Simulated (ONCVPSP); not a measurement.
# Pseudopotentials across the periodic table

Generated with ld1.x 7.5 (TM, RRKJ, ultrasoft, PAW), atompaw 4.2 or ONCVPSP 4.0.1. The cutoff is in Ry: for ld1.x and atompaw files where the sum of valence levels is converged to 10 mRy in a Bessel basis, for ONCV files where the hardest occupied wave has 1 mHa per electron of residual kinetic energy. The error is the largest all-electron minus pseudo excitation energy over each file’s own test configurations (ionisations up to +4, promotions, holes and added fractions of an electron), all of which were solved. The labels leave out finer settings (local radius, basis sizes, second energies), which also bear on the numbers. Spin-polarised tests are not counted. The rows are a selection from randomly drawn settings: files with unsolved tests, undetermined cutoffs or missed reference levels are left out.

A true bound ghost makes a file unfit for plane-wave use even where its test errors are small: the radial tests pick states by their node count and pass the ghost by.

| element | potential | cutoff (Ry) | largest error (meV) | bound ghosts |
| --- | --- | --- | --- | --- |
| Ca | ONCV, PBE, scalar-relativistic, rc 1.55/1.80/1.85 (spd), local smoothed, core correction yes, reference 3s2 3p6 4s1 4p1, qcut 8.5/8.1/6.2, projectors 2/2/2 | 47 | -0.5 | none |
| In | ONCV, PBE, scalar-relativistic, rc 1.85/2.50 (sp), local smoothed, core correction yes, reference 5s2 5p0.5, qcut 2.7/3.6, projectors 1/1 | 22 | -149 | s |
| La | ONCV, PBE, scalar-relativistic, rc 2.58/2.58/3.30/3.62 (spdf), local smoothed, core correction yes, reference 5s2 5p6 5d1.5 6s1.5, qcut 4.9/4.7/4.8/3.1, projectors 2/2/1/1 | 16 | -2.0 | none |
| Au | ONCV, LDA (Perdew-Zunger), fully relativistic, rc 1.10/1.15/1.60 (spd), local smoothed, core correction yes, reference 5s2 5p6 5d9, qcut 5.6/6/11.6, projectors 2/2/2 | 283 | -2.1 | none |
| Ra | ONCV, LDA (Perdew-Wang 92), fully relativistic, rc 2.50/3.15/2.95 (spd), local smoothed, core correction no, reference 6s2 6p6 7s2, qcut 4.2/4.6/3.6, projectors 3/2/2 | 14 | -18 | none |
| U | ONCV, PBE, scalar-relativistic, rc 2.05/2.70/2.95/1.70 (spdf), local smoothed, core correction no, reference 5f3 6s2 6p6 6d1 7s1, qcut 5.6/4.2/3/8.5, projectors 2/1/2/3 | 66 | -5.3 | s, p |
| Np | ONCV, PBE, non-relativistic, rc 2.50/2.65/4.00/1.20 (spdf), local smoothed, core correction yes, reference 5f4 6s2 6p6 6d1 7s2, qcut 5.4/5/4/10.7, projectors 2/2/1/2 | 116 | -74 | s, p, d |

Problem. Fill in the row for Cu: ONCV, PW91, non-relativistic, rc 1.20/1.00/0.80 (spd), local smoothed, core correction yes, reference 3s2 3p6 3d10, qcut 12.8/12.4/12, projectors 2/2/2.

Solution. cutoff 701 Ry, largest error +12 meV, bound ghosts: none.

Problem. Fill in the row for C: ONCV, BLYP, non-relativistic, rc 1.25/2.15/1.90 (spd), local smoothed, core correction yes, reference 2s2 2p1, qcut 6.3/8/5, projectors 2/2/2.

Solution. cutoff 36 Ry, largest error +365 meV, bound ghosts: none.

Timing: 9 timed runs behind this took 2.1 to 6.4 s of wall time each (median 4 s), on one thread (processor not recorded).
